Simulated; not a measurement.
Calculated with an electronic-structure code (gas phase, PBE0-D4/def2-TZVP geometries, no zero-point term in ΔE). CCSD(T)/CBS adds triple-zeta CCSD(T) − MP2 to the extrapolated MP2 energy (def2 sets, frozen cores). This one scheme is used for every species. Functionals use def2-TZVPP. HSE06 is defined as in plane-wave codes. One conformer a species, not always the lowest.

Reaction (ligand exchange at a B–N bond): `C=NB(F)Cl` + `OC(F)(F)F` → `FB(Cl)OC(F)(F)F` + `C=N`

CCSD(T)/CBS gives -7.7 kcal/mol.

Task: Another level gave -6.7 kcal/mol. Which?
A. BHLYP/def2-TZVPP
B. revPBE/def2-TZVPP
C. HSE06/def2-TZVPP
D. RPA@PBE/def2-TZVPP

Result: A. BHLYP -6.7, revPBE -3.7, HSE06 -4.9, RPA@PBE/def2-TZVPP -9.6 kcal/mol.

Largest T1 diagnostic among the species: 0.013.

From BLYP to BHLYP (50 % exact exchange), in def2-TZVPP and without D4, ΔE moves by −2.4 kcal/mol. Leaving LDA and LC-ωPBE aside and taking each functional with its dispersion term where it has one, the values, not all of them listed here, spread over 3.4 kcal/mol, from B97M-V to PBE-D4.

CCSD(T)/CBS has its own doubt, a few kJ/mol and more with outer-core shells, so smaller differences from it don't rank the levels.

Wall-clock times of runs on species here: PBE0-D4/def2-TZVP vibrational analysis (4 runs), 11 s to 1.8 min each. They ran on 2 threads of AMD EPYC 7R13 or Arm Neoverse V2 (where recorded), plus one NVIDIA H100 GPU for one of the runs. Some shared hosts and GPUs; development build.
